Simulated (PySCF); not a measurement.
Finite-field polarisability of Kr⁺ (krypton, charge +1)

[Ar] 3d10 4s2 4p5, 2P determinant. All numbers are calculated (PySCF 2.14, the spin-free X2C one-electron Hamiltonian (Gaussian nucleus), in aug-cc-pVDZ-DK (6s5p3d, 36 functions)). Frozen: [Ar] 3d10. Energy changes in a uniform field (μhartree):

| axis | F (au) | HF | MP2 | CCSD | CCSD(T) |
| --- | --- | --- | --- | --- | --- |
| x | 0.0045 | -99.583 | -99.200 | -99.434 | -99.541 |
| x | 0.009 | -398.345 | -396.816 | -397.756 | -398.183 |
| y | 0.0044 | -100.540 | -101.065 | -101.582 | -101.721 |
| y | 0.0088 | -402.198 | -404.304 | -406.369 | -406.927 |

By symmetry the remaining axis equals y.

Task: Derive α along x at CCSD(T) from the two fields.

Result: With ΔE = −αF²/2 − γF⁴/24, α = −(16 ΔE(F) − ΔE(2F))/(6F²) = 9.831 bohr³.

Task: And the mean polarisability at each level?

Result: The components xx, yy, zz at CCSD(T) are 9.831, 10.51, 10.51, the third axis being equal by symmetry to one of the two computed. Means: HF 10.20, MP2 10.23, CCSD 10.27, CCSD(T) 10.28 bohr³.

A double-zeta set is small for polarisabilities.
